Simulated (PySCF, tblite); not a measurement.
Isomers of C3H8OSSi2. Level: GFN2-xTB in tblite, geometry and Hessian alike; calculated harmonic values, unscaled, isolated species. Errors from tens to a few hundred cm⁻¹ against measured bands are possible. Modes of hydrogen on silicon can be 10 to 20 % off. One conformer each.

Electronic energies: PBE0/pcSseg-1 single points on the GFN2-xTB geometries (PySCF, gas phase).

| SMILES | electronic energy, lowest = 0 (kJ/mol) |
| --- | --- |
| C=C(C=O)[SiH2]S[SiH3] | 34.3 |
| O=C[C@H]1[SiH2]CS[SiH2]1 | 0.0 |
| O=C/C=C/[SiH2]S[SiH3] | 44.8 |

Task: How do GFN2-xTB zero-point energies change the relative energies?

Result: 
```csv
SMILES,ZPE (kJ/mol),of it from modes above 1550 cm⁻¹,electronic (kJ/mol),"with ZPE, lowest = 0 (kJ/mol)",lowest mode (cm⁻¹),rings
O=C[C@H]1[SiH2]CS[SiH2]1,254.6,135.5,0.0,0.0,40,1
C=C(C=O)[SiH2]S[SiH3],244.0,143.1,34.3,23.7,36,0
O=C/C=C/[SiH2]S[SiH3],243.6,142.3,44.8,33.7,14,0
```

The zero-point energies span 11.0 kJ/mol, from `O=C/C=C/[SiH2]S[SiH3]` to `O=C[C@H]1[SiH2]CS[SiH2]1`. The order is unchanged.

Task: And how do the electronic energies of GFN2-xTB itself compare?

Result: `O=C[C@H]1[SiH2]CS[SiH2]1` 17.6; `C=C(C=O)[SiH2]S[SiH3]` 0.0; `O=C/C=C/[SiH2]S[SiH3]` 15.4 kJ/mol, lowest = 0. Against the energies above, taken from the same isomer `O=C[C@H]1[SiH2]CS[SiH2]1`, the largest difference is 51.9 kJ/mol.

Wall time of the runs with 15 atoms in the input: PBE0/pcSseg-1 NMR shielding in PySCF (3 runs), 48 s to 1.8 min each. They ran on one thread of Arm Neoverse N1 or Intel Xeon at 2.5 GHz. Each time covers all that its run computed. The hosts were shared, so the times are rough.
